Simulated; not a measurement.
The numbers below are computed, except where a source is named.
Ce+, 57 electrons, occupied as [Xe] 4f1 5d2. Level of theory: Dirac Kohn-Sham, LDA (Slater exchange, Perdew-Wang correlation), spin-unpolarised, spherical densities, finite nucleus; open shells fill j = l - 1/2 first; Fermi nuclear charge, rms radius 4.8771 fm (a radial shooting solver on a logarithmic mesh with Libxc functionals).

Unscreened Slater integrals over Kohn-Sham orbitals (eV). Large and small components are both included. Empty in this configuration: 4f7/2.

| integral | value |
|---|---|
| F0(5d3/2,5d3/2) | 8.7535 |
| F2(5d3/2,5d3/2) | 4.4512 |
| F0(5d3/2,4f5/2) | 11.220 |
| F2(5d3/2,4f5/2) | 3.0120 |
| G1(5d3/2,4f5/2) | 1.7721 |
| G3(5d3/2,4f5/2) | 1.3132 |
| F0(5d3/2,5p3/2) | 10.394 |
| F2(5d3/2,5p3/2) | 4.8118 |
| G1(5d3/2,5p3/2) | 5.5388 |
| G3(5d3/2,5p3/2) | 3.3904 |
| F0(5d3/2,5p1/2) | 10.523 |
| G1(5d3/2,5p1/2) | 5.2090 |
| F0(5d3/2,4f7/2) | 11.203 |
| F2(5d3/2,4f7/2) | 3.0374 |
| G3(5d3/2,4f7/2) | 1.3390 |
| G5(5d3/2,4f7/2) | 0.99004 |
| F0(4f5/2,4f5/2) | 23.164 |
| F2(4f5/2,4f5/2) | 10.674 |
| F4(4f5/2,4f5/2) | 6.6328 |
| F0(4f5/2,5p3/2) | 15.969 |
| F2(4f5/2,5p3/2) | 5.9241 |
| G2(4f5/2,5p3/2) | 3.4796 |
| G4(4f5/2,5p3/2) | 2.6123 |
| F0(4f5/2,5p1/2) | 16.582 |
| G2(4f5/2,5p1/2) | 3.8686 |
| F0(4f5/2,4f7/2) | 23.039 |
| F2(4f5/2,4f7/2) | 10.610 |
| F4(4f5/2,4f7/2) | 6.5915 |
| G2(4f5/2,4f7/2) | 10.595 |
| G4(4f5/2,4f7/2) | 6.5828 |
| G6(4f5/2,4f7/2) | 4.7178 |
| F0(5p3/2,5p3/2) | 13.630 |
| F2(5p3/2,5p3/2) | 7.3136 |
| F0(5p3/2,5p1/2) | 13.956 |
| G2(5p3/2,5p1/2) | 7.4389 |
| F0(5p3/2,4f7/2) | 15.926 |
| F2(5p3/2,4f7/2) | 5.9449 |
| G2(5p3/2,4f7/2) | 3.5253 |
| G4(5p3/2,4f7/2) | 2.6407 |
| F0(5p1/2,5p1/2) | 14.313 |
| F0(5p1/2,4f7/2) | 16.535 |
| G4(5p1/2,4f7/2) | 2.9108 |
| F0(4f7/2,4f7/2) | 22.916 |
| F2(4f7/2,4f7/2) | 10.547 |
| F4(4f7/2,4f7/2) | 6.5512 |
| F6(4f7/2,4f7/2) | 4.6947 |

Run time: the run behind this needed 0.14 s of wall time on one thread (processor not recorded).
